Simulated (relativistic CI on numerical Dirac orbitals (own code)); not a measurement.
Computed by Dirac-Coulomb-Breit CI, KLI orbitals optimised for each configuration, QED by a radiative potential, unscaled Slater integrals (own radial code, finite nucleus).

CI space (outside the closed core [Ne]): 3s2.3p6.3d5, 3s2.3p5.3d6, 3s2.3p4.3d7, 3s.3p6.3d6, 3p6.3d7, 3s.3p5.3d7, 3s2.3p6.3d4.4s, 3s2.3p6.3d4.4p, 3s2.3p4.3d6.4s, 3s2.3p6.3d4.4d, 3s2.3p4.3d6.4p, 3s2.3p5.3d5.4s, 3s2.3p6.3d4.4f, 3s.3p5.3d6.4s, 3s2.3p5.3d5.4p, 3s.3p5.3d6.4p, 3s2.3p6.3d3.4s2, 3s.3p6.3d5.4s, 3s2.3p6.3d3.4s.4p, 3p6.3d6.4p. Levels of other configurations are missing.

At this charge energies of transitions that change n are usually good to better than 1 %, and those within a shell (Δn = 0) to a few per cent.

Outline of the computed level scheme of Ra LXVI. Lowest level of each configuration: 3s2.3p6.3d5 2D_5/2 at 0.000 eV; 3s2.3p5.3d6 4G°_11/2 at 546.599 eV.

Some strong electric-dipole decays among the lowest 45 levels: 3s2.3p5.3d6 2D°_5/2 → 3s2.3p6.3d5 2D_5/2 (3.7e+12 s⁻¹); 3s2.3p5.3d6 2P°_3/2 → 3s2.3p6.3d5 2D_5/2 (3.3e+12 s⁻¹); 3s2.3p5.3d6 4D°_7/2 → 3s2.3p6.3d5 2D_5/2 (1.1e+12 s⁻¹); 3s2.3p5.3d6 4D°_7/2 → 3s2.3p6.3d5 2D_5/2 (2.9e+11 s⁻¹); 3s2.3p5.3d6 2P°_3/2 → 3s2.3p6.3d5 2D_5/2 (2.8e+10 s⁻¹); 3s2.3p5.3d6 2P°_1/2 → 3s2.3p6.3d5 4D_3/2 (2.7e+10 s⁻¹); 3s2.3p5.3d6 4G°_11/2 → 3s2.3p6.3d5 2H_11/2 (2.1e+10 s⁻¹); 3s2.3p5.3d6 4D°_7/2 → 3s2.3p6.3d5 2G_9/2 (2.0e+10 s⁻¹).

LS names give the leading component of a level, which can be under half, so a name can repeat, a term be missing and a line seem to break the LS rules.

Cost: the calculation behind this needed 15 s (wall time) on one thread (processor not recorded).
